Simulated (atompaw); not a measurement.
Building the PAW (atompaw) potential for nitrogen (PBE, scalar-relativistic).

The input file (atompaw 4.2.0.5):

```
N 7
GGA-PBE scalarrelativistic loggrid 1500 logderivrange -3 5 201
2 2 0 0 0 0
2 1 3
0 0 0
c
v
v
2
2.50 2.05 2.40 1.30
y
0.6
n
y
0.15
n
y
-0.15
n
custom rrkj vanderbiltortho besselshape
3 -0.5 troulliermartins
1.15
1.15
2.40
2.40
2.50
PWSCFOUT
UPFDX 0.0125d0 UPFXMIN -7.d0 UPFZMESH 7.d0
END
```

Command:

```bash
atompaw < N.input > N.log
```

Resulting log (summary file):

```
Completed calculations for N (AE)

 Exchange-correlation type: GGA, Perdew-Burke-Ernzerhof

 Radial integration grid is logarithmic
 r0 =   1.0695298E-03 h =   7.4867086E-03   n =      1500 rmax =   8.0000000E+01

 Scalar relativistic calculation

 AEatom converged in  28 iterations
   nz     =   7.00
   delta  =       6.724065162209E-17

 All Electron Orbital energies:
  n  l      occupancy      energy
  1  0      2.0000000E+00 -2.8276448E+01
  2  0      2.0000000E+00 -1.3658137E+00
  2  1      3.0000000E+00 -5.2109561E-01

 Total energy
   Total                    :     -108.90608090310923

 ---
 Completed calculations for N (SC)

 Exchange-correlation type: GGA, Perdew-Burke-Ernzerhof

 Radial integration grid is logarithmic
 r0 =   1.0695298E-03 h =   7.4867086E-03   n =      1500 rmax =   8.0000000E+01

 Scalar relativistic calculation

 SCatom converged in   1 iterations
   nz     =   7.00
   delta  =       8.403900824491E-17

 Valence Electron Orbital energies:
  n  l      occupancy      energy
   2  0      2.0000000E+00 -1.3658137E+00
   2  1      3.0000000E+00 -5.2109561E-01

 Total energy
   Total                    :     -108.90608090143520
   Valence                  :      -27.60714348542916

 PAW parameters:
       lmax =            2
         rc =    2.5162147068858309
        irc =         1038
   rc_shape =    2.0555003841925008
    rc_vloc =    2.4056397852829710
    rc_core =    1.3015148570318058
   Vloc: Norm-conserving Troullier-Martins with l= 3;e=  -5.0000E-01
   Projector type: RRKJ pseudization + Vanderbilt ortho.
   Bessel compensation charge shape zeroed at   2.0555E+00

 Number of basis functions     5
 No.   n  nodes  l      Energy         Cp coeff         Occ
  1    2    1    0   -0.1365814E+01  0.4594392E+02  0.2000000E+01
  2  999    2    0    0.6000000E+00  0.1471643E+03  0.0000000E+00
  3    2    0    1   -0.5210956E+00 -0.4936552E+01  0.3000000E+01
  4  999    1    1    0.1500000E+00 -0.2634702E+00  0.0000000E+00
  5  999    0    2   -0.1500000E+00 -0.1464990E+03  0.0000000E+00

 Eigenvalues of overlap operator (in the basis of projectors):
    1        1.38874721E-01
    2        9.85939476E-01
    3        1.77615105E+01
    4        5.00158999E+01
    5        6.87477576E+01

 Orbital leakage outside PAW augmentation regions
   orb  is_core?  %out_of_sphere
   1 0    T           0.00
   2 0    F           4.45
   2 1    F          11.15

 Summary of PAW energies
   Total valence energy     :    -27.60714378692144
   Smooth energy            :      4.56067065797725
   One center               :    -32.16781444489869
   Smooth kinetic           :      5.72483054889877
   Vloc energy              :      0.38830666785103
   Smooth exch-corr         :     -3.05093205813497
   One-center xc            :    -10.08179847721808
```

The run took about 1.2 s on one core of a shared server CPU.
